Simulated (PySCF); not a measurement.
Several orderings of computed values.

Each SMILES stands for a single optimised conformer of the isolated species, non-relativistic unless stated; the electronic structure was computed with PySCF and density fitting.

Dipoles, sizes and rotational constants follow the conformer. The torsions of the flexible species, by atom-mapped SMILES:
- `[H]/[N:3]=[C:2](\[CH3:1])[CH2:4][C:5](=[O:6])[C:7]([F:8])([F:9])[F:10]`: C1–C2–C4–C5 -75°, C2–C4–C5–O6 103°, C4–C5–C7–F8 79°
- `[F:1][C:2]([F:3])([F:4])[c:5]1[cH:6][n:7][nH:8][n:9]1`: F1–C2–C5–C6 120°
- `[CH3:1][NH:2][C:3](=[O:4])/[CH:5]=[CH:6]\[C:7]([F:8])([F:9])[F:10]`: C1–N2–C3–O4 -3°, N2–C3–C5–C6 -59°, C5–C6–C7–F8 -162°
- `[H]/[N:1]=[C:2]1\[CH2:3][CH2:4][C@@H:5]1[O:6][C:7]([F:8])([F:9])[F:10]`: C4–C5–O6–C7 -168°, C5–O6–C7–F8 -161°
- `[H]/[N:9]=[CH:8]/[C:7]1=[N:6][CH:5][CH+:4][N:3]=[C:2]1[CH3:1]`: N6–C7–C8–N9 179°
- `[H]/[C:1]=[CH:2]\[C:3](=[N:4]/[H])[CH2:5]/[CH:6]=[CH:7]/[F:8]`: C1–C2–C3–N4 15°, C2–C3–C5–C6 -68°, C3–C5–C6–C7 111°

The conformers of `FC(F)(F)O[C@H]1C=NCC1`, `O=[PH]1CCCC1` and `N#C[C]1CCC[C@H]1F` [doublet state] aren't listed.

(1) Rank by HOMO energy, highest first (PBE0/def2-SVPD at GFN2-xTB geometries).
A. `O=C(C(F)(F)F)C/C(=N/[H])C`
B. `[H]/N=C1\CC[C@@H]1OC(F)(F)F`
C. `FC(F)(F)c1cn[nH]n1`
D. `CNC(/C=C\C(F)(F)F)=O`

(2) By how much do the two ends of that ranking differ?

(3) Rank by lowest singlet excitation, lowest first (TDDFT PBE0/def2-SVPD at GFN2-xTB geometries).
A. `[H]/N=C(\C)CC(=O)C(F)(F)F`
B. `[H]/N=C1\CC[C@@H]1OC(F)(F)F`
C. `FC(F)(F)C1=NNN=C1`
D. `FC(F)(F)O[C@H]1C=NCC1`
E. `O=[PH]1CCCC1`

(4) By how much do the two ends of that ranking differ?

(5) Rank by HOMO–LUMO gap, lowest first (PBE0/def2-SVPD at GFN2-xTB geometries).
A. `[H]/N=C(\C)CC(=O)C(F)(F)F`
B. `C1CCC[PH]1=O`
C. `[H]/N=C1\CC[C@@H]1OC(F)(F)F`
D. `C(/C(NC)=O)=C/C(F)(F)F`
E. `FC(F)(F)O[C@H]1C=NCC1`

(6) By how much do the two ends of that ranking differ?

(7) Rank by isotropic g value, lowest first (unrestricted B3LYP/pcH-1, mean-field spin–orbit at GFN2-xTB geometries).
A. `[H]/N=C/C1=N[CH][CH+]N=C1C` [radical]
B. `[CH2]c1cnoc1` [radical]
C. `C[C@]1(C#N)[CH]O1` [radical]
D. `[H]/[C]=C\C(C/C=C/F)=N/[H]` [radical]
E. `N#C[C]1CCC[C@H]1F` [radical]

(8) Rank by electronic spatial extent ⟨r²⟩ about the centre of nuclear charge, lowest first (PBE0/def2-SVPD at GFN2-xTB geometries).
A. `[H]/N=C(\C)CC(=O)C(F)(F)F`
B. `[H]/N=C1\CC[C@@H]1OC(F)(F)F`
C. `FC(F)(F)c1cn[nH]n1`
D. `CNC(=O)/C=C\C(F)(F)F`

(9) Rank by lowest triplet excitation (Tamm–Dancoff), lowest first (TDA PBE0/def2-SVPD at GFN2-xTB geometries).
A. `[H]/N=C1\CC[C@@H]1OC(F)(F)F`
B. `FC(F)(F)c1cn[nH]n1`
C. `FC(F)(F)O[C@H]1C=NCC1`
D. `O=[PH]1CCCC1`
E. `[H]/N=C(\C)CC(=O)C(F)(F)F`

## Answers

(1) B (-7.64 eV), D (-7.78 eV), A (-7.89 eV), C (-8.90 eV).

(2) By 1.26 eV, between `[H]/N=C1\CC[C@@H]1OC(F)(F)F` and `FC(F)(F)c1cn[nH]n1`.

(3) A (4.12 eV), B (4.72 eV), D (5.24 eV), C (6.28 eV), E (6.79 eV).

(4) By 2.67 eV, between `O=[PH]1CCCC1` and `[H]/N=C(\C)CC(=O)C(F)(F)F`.

(5) A (5.80 eV), D (6.19 eV), C (6.61 eV), E (7.24 eV), B (7.93 eV).

(6) By 2.13 eV, between `O=[PH]1CCCC1` and `[H]/N=C(\C)CC(=O)C(F)(F)F`.

(7) D (2.00234), B (2.00260), E (2.00292), C (2.00315), A (2.00338).

(8) C (1031 bohr²), A (1361 bohr²), B (1386 bohr²), D (1465 bohr²).

(9) E (3.48 eV), A (3.97 eV), C (4.31 eV), B (5.01 eV), D (6.54 eV).

Cost: 11 timed runs behind this (inputs of 10 to 16 atoms) took 24 s to 2.1 min of wall time each (median 61 s), on one thread of various AMD EPYC, Arm Neoverse and Intel Xeon processors. The hosts were shared, so the times are rough.
